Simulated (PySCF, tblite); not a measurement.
Isomers of C8H16N2, one GFN2-xTB conformer each. Single-point energies are computed at PBE0/pcSseg-1 (PySCF, gas phase, no added dispersion term), electronic only.

| SMILES | GFN2-xTB relative energy (kcal/mol) |
| --- | --- |
| C1CCC(N2CCCN2)C1 | 13.8 |
| CC(C)=N/N=C\C(C)(C)C | 28.6 |
| CCCN(C)/N=C\C1CC1 | 45.6 |
| N[C@]12CC[C@](N)(CC1)CC2 | 0.0 |
| C/C=N\N=C(/CC)C(C)C | 30.8 |
| CCCNN=C1CCCC1 | 18.8 |
| CC1=NN(CC(C)C)CC1 | 14.1 |

Conformers: `[CH2:1]1[CH2:2][CH2:3][CH:4]([N:5]2[CH2:6][CH2:7][CH2:8][NH:9]2)[CH2:10]1` with C3–C4–N5–C6 -167°, C10–C1–C2–C3 -41°, C1–C2–C3–C4 40°, C2–C3–C4–N5 -142°, C4–N5–C6–C7 91°; `[CH3:1][C:2]([CH3:3])=[N:4]/[N:5]=[CH:6]\[C:7]([CH3:8])([CH3:9])[CH3:10]` with C2–N4–N5–C6 109°; `[CH3:1][CH2:2][CH2:3][N:4]([CH3:5])/[N:6]=[CH:7]\[CH:8]1[CH2:9][CH2:10]1` with C1–C2–C3–N4 -177°, C2–C3–N4–C5 -87°, C3–N4–N6–C7 17°, N6–C7–C8–C9 -137°; `[NH2:1][C@:2]12[CH2:3][CH2:4][C@:5]([NH2:6])([CH2:7][CH2:8]1)[CH2:9][CH2:10]2` with H–N1–C2–C3 -178° and -59°, C4–C5–N6–H -58° and 61°; `[CH3:1]/[CH:2]=[N:3]\[N:4]=[C:5](/[CH2:6][CH3:7])[CH:8]([CH3:9])[CH3:10]` with C2–N3–N4–C5 103°, N4–C5–C6–C7 -98°, N4–C5–C8–C9 37°; `[CH3:1][CH2:2][CH2:3][NH:4][N:5]=[C:6]1[CH2:7][CH2:8][CH2:9][CH2:10]1` with C1–C2–C3–N4 178°, C2–C3–N4–N5 -83°, C3–N4–N5–C6 160°, N5–C6–C7–C8 -173°, C6–C7–C8–C9 -29°, C7–C8–C9–C10 39°, C8–C9–C10–C6 -33°; `[CH3:1][C:2]1=[N:3][N:4]([CH2:5][CH:6]([CH3:7])[CH3:8])[CH2:9][CH2:10]1` with N3–N4–C5–C6 -81°, N4–C5–C6–C7 63°.

**Question.** What does PBE0/pcSseg-1 give for the same structures?

**Answer.** 
| SMILES | PBE0/pcSseg-1 E (Eh) | PBE0/pcSseg-1 (kcal/mol) | GFN2-xTB (kcal/mol) | point group |
| --- | --- | --- | --- | --- |
| N[C@]12CC[C@](N)(CC1)CC2 | -423.44227 | 0.0 | 0.0 | C2 |
| CC1=NN(CC(C)C)CC1 | -423.39687 | 28.5 | 14.1 | C1 |
| CCCNN=C1CCCC1 | -423.39553 | 29.3 | 18.8 | C1 |
| C1CCC(N2CCCN2)C1 | -423.38857 | 33.7 | 13.8 | C1 |
| CC(C)=N/N=C\C(C)(C)C | -423.37595 | 41.6 | 28.6 | C1 |
| C/C=N\N=C(/CC)C(C)C | -423.37582 | 41.7 | 30.8 | C1 |
| CCCN(C)/N=C\C1CC1 | -423.33849 | 65.1 | 45.6 | C1 |

Both levels put the same isomer lowest; measured from each level's own lowest isomer, the values differ by up to 19.9 kcal/mol (C1CCC(N2CCCN2)C1: 13.8 against 33.7). As drawn, the lowest has an N–H bond, which the highest lacks; the highest has a three-membered ring, a C=N bond and an N–N linkage, which the lowest lacks. Neighbours under 2.5 kcal/mol apart (CC1=NN(CC(C)C)CC1 and CCCNN=C1CCCC1; CC(C)=N/N=C\C(C)(C)C and C/C=N\N=C(/CC)C(C)C) can change places with a better method, another conformer or zero-point energy.

**Question.** Which frontier levels, dipoles and rotational constants go with these structures?

**Answer.** 
| SMILES | HOMO (eV, PBE0/pcSseg-1) | LUMO (eV) | dipole (D) | A, B, C (MHz) |
| --- | --- | --- | --- | --- |
| N[C@]12CC[C@](N)(CC1)CC2 | -6.61 | 1.16 | 1.04 | 2431, 1119, 1116 |
| CC1=NN(CC(C)C)CC1 | -5.31 | 0.71 | 1.96 | 2683, 765.9, 681.1 |
| CCCNN=C1CCCC1 | -5.76 | 0.62 | 1.75 | 3764, 504.2, 490.3 |
| C1CCC(N2CCCN2)C1 | -6.33 | 1.14 | 1.61 | 3030, 871.5, 757.8 |
| CC(C)=N/N=C\C(C)(C)C | -6.35 | -0.06 | 2.02 | 2459, 738.5, 722.4 |
| C/C=N\N=C(/CC)C(C)C | -6.46 | 0.11 | 2.16 | 1729, 862.7, 741.7 |
| CCCN(C)/N=C\C1CC1 | -5.48 | 0.85 | 2.02 | 1614, 897.8, 629.7 |

**Question.** What happens when harmonic zero-point energies from GFN2-xTB frequencies are added?

**Answer.** 
| SMILES | ZPE (kcal/mol) | electronic (kcal/mol) | with ZPE (kcal/mol) |
| --- | --- | --- | --- |
| N[C@]12CC[C@](N)(CC1)CC2 | 147.9 | 0.0 | 0.0 |
| CC1=NN(CC(C)C)CC1 | 144.2 | 28.5 | 24.7 |
| CCCNN=C1CCCC1 | 145.1 | 29.3 | 26.5 |
| C1CCC(N2CCCN2)C1 | 147.5 | 33.7 | 33.3 |
| CC(C)=N/N=C\C(C)(C)C | 142.1 | 41.6 | 35.8 |
| C/C=N\N=C(/CC)C(C)C | 142.6 | 41.7 | 36.3 |
| CCCN(C)/N=C\C1CC1 | 143.6 | 65.1 | 60.8 |

The zero-point energies span 5.8 kcal/mol. The order is unchanged.

Wall-clock times with 26 atoms in the input, where recorded: PBE0/pcSseg-1 NMR shielding in PySCF (7 runs), 61 s to 4 min each. They ran on one thread of Arm Neoverse N1 or Arm Neoverse V1 (where recorded). Some hosts were shared, so the times are rough.
